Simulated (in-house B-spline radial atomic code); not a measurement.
Og⁶⁺. Computed with a B-spline radial atomic code. Model: all-electron spherical atom, spin shells full or empty, radial basis limit, no spin-orbit coupling, Breit or QED, empty-state partial waves extrapolated as (l+1/2)^-4, RPA, G0W0 and static COHSEX of the highest shell as one setting changes (uncorrelated shells keep exact exchange).

Configuration taken from the isoelectronic series.

Without the two-electron picture change, core correlation of heavy ions comes too large.

Given: element Og; charge 6; filled core Rn; hamiltonian one-electron scalar X2C; mean-field start Hartree-Fock; highest l of empty states 9; nuclear rms radius 6.1352 fm; highest mean-field shell 7s.

Shell: 5f 7 7, 6d 5 5, 7s 1 1 (electrons up and down).

```
lowest nl shells left uncorrelated  RPA correlation energy (hartree)  G0W0 level (eV)  G0W0 minus most complete (meV)  COHSEX level (eV)  removal by RPA minus most complete (meV)
                                 0                           -10.798          -94.347                               0            -96.407                                         0
                                 1                           -10.255          -94.346                             0.3            -96.406                                      -0.2
                                 2                           -9.9794          -94.347                            -0.5            -96.408                                       0.9
                                 3                           -9.2497          -94.346                             1.2            -96.405                                      -0.6
                                 4                           -9.0359          -94.349                            -2.3            -96.413                                       3.1
                                 5                           -8.3669          -94.347                            -0.6            -96.413                                       1.3
                                 6                            -7.225          -94.338                             8.7            -96.397                                      -6.6
                                 7                            -7.035          -94.349                            -2.4            -96.423                                       4.4
                                 8                           -6.4503          -94.348                            -1.1             -96.43                                       1.8
                                 9                           -5.4003          -94.327                            19.9            -96.398                                     -19.1
                                10                                 ?                ?                               ?                  ?                                         ?
                                11                                 ?                ?                               ?                  ?                                         ?
                                12                           -3.2264          -94.284                            62.4             -96.38                                       -44
                                13                           -2.3736           -94.25                            96.9              -96.3                                     -76.8
                                14                           -2.1983          -94.317                            29.8            -96.423                                     -30.3
                                15                          -0.86605          -93.939                           407.7            -95.803                                    -296.7
                                16                          -0.55342          -93.979                           367.6            -95.879                                    -308.1
                                17                         -0.028858          -92.904                          1443.2            -93.685                                   -1659.3
```

What follows for lowest nl shells left uncorrelated = 11?

RPA correlation energy -3.7052 hartree; G0W0 level -94.276 eV; G0W0 minus most complete 70.9 meV; COHSEX level -96.344 eV; removal by RPA minus most complete -49.4 meV.

What follows for lowest nl shells left uncorrelated = 10?

RPA correlation energy -3.8497 hartree; G0W0 level -94.255 eV; G0W0 minus most complete 91.8 meV; COHSEX level -96.296 eV; removal by RPA minus most complete -70.4 meV.

Run times: 18 timed runs behind this needed 3.4 to 32 s of wall time each (median 17 s), on one thread of Arm Neoverse N1. The hosts were shared with other jobs, which can slow a run.
